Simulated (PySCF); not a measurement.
Species: C2H8B3N3.
Z-matrix (Å and degrees, PBE0-D3(BJ)/def2-SVP geometry), rows numbered from 1:
```
C 
C   1  1.3355
N   2  1.4097  1  128.11
B   3  1.4402  2  117.88  1  -170.52
N   4  1.4220  3  119.31  2   178.79
B   5  1.4246  4  122.79  3     0.59
N   6  1.4260  5  116.44  4     0.17
B   7  1.4222  6  123.47  5     0.00
H   1  1.0909  2  123.13  3     0.04
H   1  1.0908  2  119.01  3  -179.85
H   2  1.0946  1  119.13  3  -179.18
H   4  1.2087  3  119.79  2    -1.14
H   5  1.0113  4  118.20  3  -179.75
H   6  1.2082  5  121.82  4   179.90
H   7  1.0115  6  118.70  5   178.96
H   8  1.2050  3  121.44  2     1.99
```

Computed at PBE0/pcSseg-1 (PySCF, non-relativistic), with Q(14N) = 0.02044 b, Q(11B) = 0.04059 b: N3, 14N (I = 1): χzz = 1.929 MHz, η = 0.141; B4, 11B (I = 3/2): χzz = 3.507 MHz, η = 0.120; N5, 14N (I = 1): χzz = 1.733 MHz, η = 0.380; B6, 11B (I = 3/2): χzz = 3.599 MHz, η = 0.117; N7, 14N (I = 1): χzz = 1.703 MHz, η = 0.356; B8, 11B (I = 3/2): χzz = 3.594 MHz, η = 0.151.

Problem. Find the zero-field quadrupole resonance frequencies of 14N at N3.

Solution. From ν± = (3/4)|χ|(1 ± η/3) and ν0 = |χ|η/2: ν+ 1.515 MHz, ν− 1.379 MHz, ν0 0.136 MHz (boron-bound nitrogen).

Problem. Find the zero-field quadrupole resonance frequencies of 11B at B4.

Solution. From ν = (|χ|/2)√(1 + η²/3): ν = 1.758 MHz (three-coordinate boron).

Problem. Find the zero-field quadrupole resonance frequencies of 14N at N5.

Solution. From ν± = (3/4)|χ|(1 ± η/3) and ν0 = |χ|η/2: ν+ 1.464 MHz, ν− 1.135 MHz, ν0 0.329 MHz (boron-bound nitrogen).

Problem. Where would the pure quadrupole (NQR) lines of 11B at B6 fall for the rigid, isolated species?

Solution. From ν = (|χ|/2)√(1 + η²/3): ν = 1.804 MHz (three-coordinate boron).

Problem. Where would the pure quadrupole (NQR) lines of 14N at N7 fall for the rigid, isolated species?

Solution. From ν± = (3/4)|χ|(1 ± η/3) and ν0 = |χ|η/2: ν+ 1.428 MHz, ν− 1.125 MHz, ν0 0.303 MHz (boron-bound nitrogen).

Problem. Where would the pure quadrupole (NQR) lines of 11B at B8 fall for the rigid, isolated species?

Solution. From ν = (|χ|/2)√(1 + η²/3): ν = 1.804 MHz (three-coordinate boron).

In a crystal, neighbours and librations shift these lines. A larger basis could move these couplings by a tenth or more.

One conformer stands for the species.

The PBE0/pcSseg-1 NMR shielding run behind this (16 atoms in its input) took 23 s (wall time) on one thread of Arm Neoverse V2, with a peak memory of 0.99 GiB. The host was shared, so the time is rough.
